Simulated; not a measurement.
The thorium ion Th+, configuration [Rn] 6d1 7s2.

Calculated with a radial shooting solver on a logarithmic mesh with Libxc functionals: Dirac Kohn-Sham, PBEsol, spin-unpolarised, spherical densities, finite nucleus; open shells fill j = l - 1/2 first; Fermi nuclear charge, rms radius 5.7848 fm.

Energy parts (hartree):
total: -26515.2960
kinetic: 32060.2229
electron-nucleus: -68026.7659
Hartree: 9903.6624
exchange-correlation: -452.4154

Orbitals (lengths in bohr, moments of r in powers of bohr; r(max) is where P^2 peaks; r(90%) holds 90 % of the orbital's charge):
orbital  occ.  eigenvalue (hartree)      <r^2>  r(90%)    r(max)      <r>
1s1/2       2             -4029.057  0.0002789  0.0261  0.008456  0.01411
2s1/2       2             -746.6210   0.004122  0.0924   0.05022  0.05849
2p1/2       2             -720.1637   0.002850  0.0801   0.03602  0.04747
2p3/2       4             -594.0857   0.004018  0.0933   0.04470  0.05742
3s1/2       2             -187.2886    0.02666   0.225    0.1416   0.1522
3p1/2       2             -175.1093    0.02398   0.216    0.1312   0.1431
3p3/2       4             -146.2369    0.03014   0.241    0.1485   0.1610
3d3/2       4             -126.5180    0.02268   0.216    0.1144   0.1390
3d5/2       6             -120.5898    0.02433   0.223    0.1190   0.1444
4s1/2       2             -47.26203     0.1244   0.475    0.3156   0.3317
4p1/2       2             -41.78548     0.1244   0.479    0.3117   0.3304
4p3/2       4             -34.34082     0.1526   0.530    0.3456   0.3665
4d3/2       4             -25.49786     0.1531   0.541    0.3338   0.3644
4d5/2       6             -24.12031     0.1622   0.556    0.3436   0.3753
4f5/2       6             -12.51778     0.1589   0.572    0.2941   0.3677
4f7/2       8             -12.16656     0.1635   0.580    0.2984   0.3732
5s1/2       2             -10.61669     0.5452   0.987    0.6610   0.6983
5p1/2       2              -8.52548     0.5962    1.04    0.6818   0.7286
5p3/2       4              -6.81579     0.7325    1.15    0.7538   0.8078
5d3/2       4              -3.74321     0.9482    1.33    0.8217   0.9137
5d5/2       6              -3.49161      1.008    1.37    0.8458   0.9421
6s1/2       2              -1.94525      2.627    2.17     1.414    1.534
6p1/2       2              -1.33882      3.282    2.45     1.544    1.711
6p3/2       4              -1.04573      4.176    2.77     1.728    1.929
6d3/2       1              -0.36201      8.979    4.20     2.308    2.796
6d5/2       0              -0.33886      9.729    4.37     2.400    2.910
7s1/2       2              -0.37039      15.37    5.29     3.357    3.714

The highest occupied level is 6d3/2 at -9.851 eV. For comparison, the ionisation energy in NIST's Atomic Spectra Database is 12.1 eV (measured). In exact Kohn-Sham theory the highest level is minus the ionisation energy, but local and semilocal functionals leave it too shallow, through self-interaction and a potential that decays too fast; potentials with the right tail come closer. Summed over all electrons, <r^2> = 88.75 bohr^2, which gives a Langevin (diamagnetic) susceptibility term of -70.3 x 10^-6 cm^3/mol. The electron density at the nucleus is 5.21e+06 e/bohr^3.

Beside tabulated values, note that spin-unpolarised runs miss the spin-polarisation part of the exchange energy of open shells.

Run time: the run behind this took 0.21 s of wall time on one thread (processor not recorded).
